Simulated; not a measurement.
Reactions of `CNBB(O)S`.

Gas-phase electronic energies from the program, PBE0-D4/def2-TZVP geometries. CCSD(T)/CBS is the MP2 limit (def2-TZVPP, def2-QZVPP) plus CCSD(T) − MP2 in def2-TZVPP, frozen cores. This one scheme is used for every species. Each species was taken in one conformer, which may not be the lowest.

| reaction | MP2/CBS(def2) (kJ/mol) | CCSD/CBS(def2) (kJ/mol) | CCSD(T)/CBS(def2) (kJ/mol) |
| --- | --- | --- | --- |
| `CNBB(O)S` + CH₄ → `BNC` + `CB(O)S` | -21 | -20 | -17 |
| `CNBB(O)S` + CH₃SH → `CBNC` + `OB(S)S` | -141 | -133 | -132 |
| `CNBB(O)S` + `OF` → `OB(O)S` + `CNBF` | -717 | -700 | -688 |
| `CNBB(O)S` + `O=COC=S` → `O=COB(O)S` + `CNBC=S` | -183 | -184 | -180 |

Largest T1 diagnostic: 0.018, for `O=COC=S`.

Wall-clock times of runs on species here: PBE0-D4/def2-TZVP vibrational analysis (11 runs), 1.7 s to 4.1 min each. They ran on 2 to 4 threads of various AMD EPYC, Arm Neoverse and Intel Xeon processors (where recorded). Some shared hosts; development build.
